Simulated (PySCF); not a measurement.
Cl₄MoO, triplet, geometry from GFN2-xTB (far from the square pyramid of the ground state: the first and last Cl listed have drawn together into a partly bonded pair) (an excited state: Mo(VI) is d⁰, so the ground state is expected to be a closed-shell singlet) (core potentials on Mo).

Input for PySCF:
```python
from pyscf import gto, scf, dft

mol = gto.M(
    atom='''
Mo    0.48749864   -0.17709820    0.15070901
O     1.38127443   -0.74911435    1.38941818
Cl   -1.65814993   -0.20351762   -1.22695926
Cl    0.06111374    2.01757753    0.56074168
Cl    1.49379273   -0.55592510   -1.72486824
Cl   -1.75117642   -0.46807367    1.36490205
''',
    basis='def2-svp',
    ecp={'Mo': 'def2-svp'},
    spin=2,
    verbose=4,
)

mf = dft.UKS(mol)
mf.xc = 'pbe'
mf.disp = 'd3bj'
mf = mf.density_fit(auxbasis='def2-universal-jkfit')
mf.kernel()
mf.analyze()
```

Q: What does this run give for the nuclear repulsion energy, HOMO energy, dipole moment, number of basis functions, total energy, <S^2>?

A: 
The nuclear repulsion energy is 610.3769 Eh, the HOMO energy comes out as -5.87 eV and the dipole moment is 1.09 D. The number of basis functions comes out as 117, the total energy comes out as -1982.9538 Eh and the <S^2> is 2.005.

These values belong to the triplet, not to the expected singlet ground state. The lowest empty spin-down level lies below the highest filled spin-up level, another sign that the triplet isn't the lowest state at this geometry.

Q: Roughly what does it cost on one core?

A: very roughly 40 core-seconds.
